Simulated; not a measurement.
A series at In: from `[SH][In]([SH])[SH]`, ligands are replaced one by one, each step taking up CH₃OH and setting free H₂S; n counts the steps. PBE0-D4/def2-TZVP geometries. Each molecule was computed in one conformer, which needn't be the lowest.

```json
{"n": "0", "molecule": "`[SH][In]([SH])[SH]`", "HOMO energy, ωB97M-V/def2-TZVPP (eV)": "?"}
{"n": "1", "molecule": "`C[O][In]([SH])[SH]`", "HOMO energy, ωB97M-V/def2-TZVPP (eV)": "-9.82"}
{"n": "2", "molecule": "`C[O][In]([SH])[O]C`", "HOMO energy, ωB97M-V/def2-TZVPP (eV)": "-9.93"}
{"n": "3", "molecule": "`C[O][In]([O]C)[O]C`", "HOMO energy, ωB97M-V/def2-TZVPP (eV)": "-10.06"}
```

Problem. By hand: fit a straight line y = ȳ + b (n − n̄) to the 3 given rows and predict n = 0.

Solution. n̄ = 2.000, ȳ = -9.937; Σ(n − n̄)(y − ȳ) = -0.240, Σ(n − n̄)² = 2.000, so b = -0.120 eV a step. Prediction: -9.937 + (-0.120) × (-2.000) = -9.70 eV.

Problem. By hand: compare with the computed value, -9.80 eV, and give the steps along the whole series.

Solution. The line misses by -0.10 eV (computed minus predicted). Steps: -0.02, -0.11, -0.13 eV.

The steps grow at each stage, from -0.02 to -0.13 eV, so the series is curved and an end member is harder to predict than an inner one. The highest orbital can change its character along such a series. The miss is 38.5 % of the series' range.

Wall times of runs on species here: PBE0-D4/def2-TZVP vibrational analysis (4 runs), 69 s to 3.9 min each. They ran on 2 to 4 threads of various AMD EPYC, Arm Neoverse and Intel Xeon processors, plus one NVIDIA H100 GPU for 2 of the runs. Shared hosts and GPUs; development build.
